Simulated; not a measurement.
The holmium ion Ho4+, 63 electrons, occupied as [Xe] 4f9 (the NIST ground configuration).

Method: Dirac Kohn-Sham, LDA (Slater exchange, Perdew-Wang correlation), spin-unpolarised, spherical densities, point nucleus; open shells fill j = l - 1/2 first; computed with a radial shooting solver on a logarithmic mesh with Libxc functionals.

Energy parts (eV):
part                      energy
total                 -343329.75
kinetic                377772.26
electron-nucleus      -844962.21
Hartree                130981.44
exchange-correlation    -7121.24

Orbitals (lengths in bohr, moments of r in powers of bohr; r(max) is where P^2 peaks):
[
 {"orbital": "1s1/2", "occ.": "2", "eigenvalue (eV)": "-55439.93", "r(max)": "0.01312", "<r>": "0.02075", "<r^4>": "9.274e-07", "small-component weight": "6.27e-02"},
 {"orbital": "2s1/2", "occ.": "2", "eigenvalue (eV)": "-9314.854", "r(max)": "0.07485", "<r>": "0.08759", "<r^4>": "0.0001444", "small-component weight": "1.40e-02"},
 {"orbital": "2p1/2", "occ.": "2", "eigenvalue (eV)": "-8870.840", "r(max)": "0.05626", "<r>": "0.07293", "<r^4>": "0.00008855", "small-component weight": "1.40e-02"},
 {"orbital": "2p3/2", "occ.": "4", "eigenvalue (eV)": "-8014.963", "r(max)": "0.06238", "<r>": "0.08010", "<r^4>": "0.0001197", "small-component weight": "1.29e-02"},
 {"orbital": "3s1/2", "occ.": "2", "eigenvalue (eV)": "-2123.723", "r(max)": "0.2117", "<r>": "0.2297", "<r^4>": "0.005520", "small-component weight": "4.47e-03"},
 {"orbital": "3p1/2", "occ.": "2", "eigenvalue (eV)": "-1929.146", "r(max)": "0.1991", "<r>": "0.2193", "<r^4>": "0.004965", "small-component weight": "4.42e-03"},
 {"orbital": "3p3/2", "occ.": "4", "eigenvalue (eV)": "-1750.497", "r(max)": "0.2120", "<r>": "0.2329", "<r^4>": "0.006214", "small-component weight": "4.10e-03"},
 {"orbital": "3d3/2", "occ.": "4", "eigenvalue (eV)": "-1415.819", "r(max)": "0.1674", "<r>": "0.2055", "<r^4>": "0.004397", "small-component weight": "3.99e-03"},
 {"orbital": "3d5/2", "occ.": "6", "eigenvalue (eV)": "-1376.766", "r(max)": "0.1710", "<r>": "0.2097", "<r^4>": "0.004712", "small-component weight": "3.90e-03"},
 {"orbital": "4s1/2", "occ.": "2", "eigenvalue (eV)": "-463.1436", "r(max)": "0.4839", "<r>": "0.5179", "<r^4>": "0.1337", "small-component weight": "1.45e-03"},
 {"orbital": "4p1/2", "occ.": "2", "eigenvalue (eV)": "-385.8386", "r(max)": "0.4863", "<r>": "0.5271", "<r^4>": "0.1499", "small-component weight": "1.37e-03"},
 {"orbital": "4p3/2", "occ.": "4", "eigenvalue (eV)": "-345.2787", "r(max)": "0.5137", "<r>": "0.5580", "<r^4>": "0.1878", "small-component weight": "1.25e-03"},
 {"orbital": "4d3/2", "occ.": "4", "eigenvalue (eV)": "-217.6677", "r(max)": "0.5167", "<r>": "0.5861", "<r^4>": "0.2577", "small-component weight": "1.08e-03"},
 {"orbital": "4d5/2", "occ.": "6", "eigenvalue (eV)": "-210.2533", "r(max)": "0.5256", "<r>": "0.5968", "<r^4>": "0.2770", "small-component weight": "1.05e-03"},
 {"orbital": "5s1/2", "occ.": "2", "eigenvalue (eV)": "-97.3613", "r(max)": "1.111", "<r>": "1.224", "<r^4>": "4.111", "small-component weight": "3.25e-04"},
 {"orbital": "5p1/2", "occ.": "2", "eigenvalue (eV)": "-74.9467", "r(max)": "1.198", "<r>": "1.346", "<r^4>": "6.216", "small-component weight": "2.69e-04"},
 {"orbital": "5p3/2", "occ.": "4", "eigenvalue (eV)": "-68.8370", "r(max)": "1.272", "<r>": "1.429", "<r^4>": "7.870", "small-component weight": "2.40e-04"},
 {"orbital": "4f5/2", "occ.": "6", "eigenvalue (eV)": "-56.4120", "r(max)": "0.5111", "<r>": "0.7398", "<r^4>": "1.141", "small-component weight": "6.74e-04"},
 {"orbital": "4f7/2", "occ.": "3", "eigenvalue (eV)": "-55.2923", "r(max)": "0.5159", "<r>": "0.7492", "<r^4>": "1.206", "small-component weight": "6.62e-04"},
 {"orbital": "5d3/2", "occ.": "0", "eigenvalue (eV)": "-38.5850", "r(max)": "1.599", "<r>": "1.864", "<r^4>": "24.51", "small-component weight": "1.39e-04"},
 {"orbital": "5d5/2", "occ.": "0", "eigenvalue (eV)": "-37.9078", "r(max)": "1.629", "<r>": "1.896", "<r^4>": "26.09", "small-component weight": "1.35e-04"},
 {"orbital": "6s1/2", "occ.": "0", "eigenvalue (eV)": "-33.1224", "r(max)": "2.555", "<r>": "2.720", "<r^4>": "94.30", "small-component weight": "8.29e-05"}
]

The highest occupied level is 4f7/2 at -55.292 eV. The density falls to 0.001 e/bohr^3 at r = 3.00 bohr.

The calculation behind this took 0.14 s (wall time) on one thread (processor not recorded).
